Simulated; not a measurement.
The numbers below are computed, except where a source is named.
All-electron atom: the dubnium ion Db+ in [Rn] 5f14 6d(3/2: 2, 5/2: 0) 7s2 (the NIST ground configuration). Code: a radial shooting solver on a logarithmic mesh with Libxc functionals. Model: Dirac Kohn-Sham, relativistic LDA (MacDonald-Vosko exchange, VWN5 correlation), spin-unpolarised, spherical densities, finite nucleus; Fermi nuclear charge, rms radius 5.96 fm (estimated from 0.836 A^(1/3) + 0.57 fm).

Normalised radial functions P(r) = r R(r) (large component), r in bohr:

```
   r/bohr * 6p1/2, o 7s1/2, + 6d3/2 (the largest magnitude, 1.07, reaches the edge; | marks zero, & curves that meet)
 0.001949                             +&
 0.002684                             +&
 0.003667                             +o*
  0.00501                             +o *
 0.006845                             +o *
 0.009351                             +o  *
  0.01288                             &    *
  0.01759                            o|+    *
  0.02403                           o |+   *
  0.03283                           o | +*
  0.04486                            &|  +
  0.06177                       *     |o  +
  0.08439                      *      |  o+
   0.1153                           * |+o
   0.1575                          +o |      *
   0.2169                       + o   |         *
   0.2963                           & |o
   0.4048               *             |    &
   0.5531                     *       | o     +
   0.7556                      o      | +           *
    1.041                    + o      |                          *
    1.422            +                |  o                  *
    1.942           +                 |          *  o
    2.653               +             |  *             o
    3.625                     +       *            o
    4.991                          +  *     o
    6.819                            +*o
    9.316                             &
```

6p1/2: eigenvalue -62.908 eV, 4 radial nodes at r = 0.0412, 0.124, 0.285, 0.623 bohr, <r> = 1.22 bohr, 90 % of the charge inside 1.76 bohr. 7s1/2: eigenvalue -13.395 eV, 6 radial nodes at r = 0.0119, 0.0509, 0.132, 0.285, 0.588, 1.33 bohr, <r> = 2.92 bohr, 90 % of the charge inside 4.21 bohr. 6d3/2: eigenvalue -11.529 eV, 3 radial nodes at r = 0.126, 0.328, 0.801 bohr, <r> = 2.21 bohr, 90 % of the charge inside 3.40 bohr.

Timing: the run behind this needed 0.28 s of wall time on one thread (processor not recorded).
